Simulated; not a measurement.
Results of a calculation; reference values are marked as such.
Exchange energies: the exact (Fock) value of the Kohn-Sham orbitals and density-functional approximations, as 100 (|E| - |E exact|)/|E exact|, negative where the magnitude is too small. Species: At2+ [Hg] 6p3; Fe3+ [Ar] 3d5; Cd+ [Kr] 4d10 5s1; Pm49+ [Ne] 3s2. Level of theory: non-relativistic Kohn-Sham, PBE, spin-polarised, spherical densities, point nucleus (a radial shooting solver on a logarithmic mesh with Libxc functionals). Every spin shell is full or empty, so the densities are truly spherical. Functionals are evaluated on that one density, not self-consistently.

exact (hartree): At2+ -379.775; Fe3+ -53.6410; Cd+ -148.651; Pm49+ -107.296
LDA: At2+ -3.73; Fe3+ -6.53; Cd+ -4.92; Pm49+ -7.59
B88: At2+ +0.03; Fe3+ +0.06; Cd+ +0.04; Pm49+ -0.03
PBE: At2+ -0.37; Fe3+ -0.45; Cd+ -0.41; Pm49+ -0.59
PBEsol: At2+ -1.79; Fe3+ -2.91; Cd+ -2.28; Pm49+ -3.37
revPBE: At2+ -0.29; Fe3+ -0.17; Cd+ -0.27; Pm49+ -0.19
OPTX: At2+ +1.93; Fe3+ +0.55; Cd+ +1.21; Pm49+ +0.21
WC: At2+ -0.64; Fe3+ -1.20; Cd+ -0.86; Pm49+ -1.54
SOGGA: At2+ -1.79; Fe3+ -2.94; Cd+ -2.30; Pm49+ -3.41
EV93: At2+ -0.56; Fe3+ +0.49; Cd+ -0.25; Pm49+ +0.96
APBE: At2+ +0.20; Fe3+ +0.51; Cd+ +0.33; Pm49+ +0.49
Tao-Mo: At2+ -0.86; Fe3+ -0.44; Cd+ -0.78; Pm49+ -0.43

Timing: 4 timed runs behind this needed 0.07 to 0.23 s of wall time each, on one thread (processor not recorded).
